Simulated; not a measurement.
Reactions of C3H12InNO2Si (`C[O][In]([O][SiH3])[N](C)C`).

Gas-phase electronic energies from the program, PBE0-D4/def2-TZVP geometries. CCSD(T)/CBS is the MP2 limit (def2-TZVPP, def2-QZVPP) plus CCSD(T) − MP2 in def2-TZVPP, frozen cores. This one scheme is used for every species. DFT in def2-TZVPP. Elements past krypton have def2 core potentials. For Hf, In, Sn outer-core shells are correlated without core-valence functions, which leaves a few kJ/mol of doubt a bond. Each species was taken in one conformer, which may not be the lowest.

| reaction | CCSD(T)/CBS(def2) (eV) |
| --- | --- |
| `C[O][In]([O][SiH3])[N](C)C` + `[OH][Sn][OH]` → `C[N](C)[In]([OH])[O][SiH3]` + `C[O][Sn][OH]` | ? |
| `C[O][In]([O][SiH3])[N](C)C` + `C#[C][AlH][CH3]` → `C#[C][AlH][CH2]C` + `C[N](C)[In]([OH])[O][SiH3]` | -0.47 |
| `C[O][In]([O][SiH3])[N](C)C` + `BB(C)C` → `C[N](C)[In]([CH3])[O][SiH3]` + `BB(C)OC` | -1.08 |
| `C[O][In]([O][SiH3])[N](C)C` + `C[N](C)[Hf]([OH])([Cl])[N](C)C` → `C[O][Hf]([Cl])([N](C)C)[N](C)C` + `C[N](C)[In]([OH])[O][SiH3]` | -0.15 |
| `C[O][In]([O][SiH3])[N](C)C` + `CN(C)[Si]O` → `C[O][In]([OH])[O][SiH3]` + `CN(C)[Si]N(C)C` | 0.32 |

(1) Fill in the missing values. (Best estimate.)

Largest T1 diagnostic: 0.018, for `[OH][Sn][OH]`.

Results:

(1) The calculation gave: `C[O][In]([O][SiH3])[N](C)C` + `[OH][Sn][OH]` → `C[N](C)[In]([OH])[O][SiH3]` + `C[O][Sn][OH]`: -0.02 eV.

Wall times of runs on species here (5 to 25 atoms): PBE0-D4/def2-TZVPP single point (14 runs), 1.4 to 16 s each on 2 to 4 threads, plus one NVIDIA H100 GPU for 6 of the runs; PBE0-D4/def2-TZVP vibrational analysis (5 runs), 38 s to 2.4 min each on 2 to 4 threads. They ran on various AMD EPYC, Arm Neoverse and Intel Xeon processors (where recorded). Some hosts and some GPUs were shared, so the times are rough. The program was a development build.
